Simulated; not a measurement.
Si (SMILES [Si+]), charge +1, doublet; the program with MP2/aug-cc-pVDZ.

A correct input:

Here is a job for the program.
Input:
```yaml
crystal:
  periodic: [false, false, false]
  atoms:
    - {symbol: Si, position_ang: [0.00000000, 0.00000000, 0.00000000]}
basis:
  gaussian:
    orbitals: aug-cc-pVDZ
total_charge: 1
magnetization: {spin_polarized: true, initial_magnetization: 1}
correlation: {method: mp2}
```

It converges to -288.60486 Eh.

Edit:
```diff
 crystal:
-  periodic: [false, false, false]
   atoms:
```

Problem. Predict the outcome of the edited job.

Solution. periodic was left out. The program stops before any SCF cycle: `Error: YAML parse error: error: line 2 column 3: crystal: missing field 'lattice' (a structure is typed as 'lattice' and 'atoms', a molecule's as 'atoms' in Å alone, or read from a run's directory, 'checkpoint')`.

Edit:
```diff
   gaussian:
-    orbitals: aug-cc-pVDZ
+    orbitals_basis: aug-cc-pVDZ
 total_charge: 1
```

Problem. Predict the outcome of the edited job.

Solution. A key is misspelt. The program stops before any SCF cycle: `Error: YAML parse error: error: line 7 column 5: unknown field 'orbitals_basis', expected one of orbitals, fitting, final_grid, nuclear_model, ghost_atoms, point_charges, symmetry_tolerance_ang, pivot_positions_ang, initial_orbitals, maximum_overlap, occupatio`.

Edit:
```diff
 crystal:
-  periodic: [false, false, false]
+  periodic: [true, true, true]
   atoms:
```

Problem. Predict the outcome of the edited job.

Solution. periodic was left true beside a Gaussian basis. The program stops before any SCF cycle: `Error: YAML parse error: error: line 2 column 3: crystal: missing field 'lattice' (a structure is typed as 'lattice' and 'atoms', a molecule's as 'atoms' in Å alone, or read from a run's directory, 'checkpoint')`.
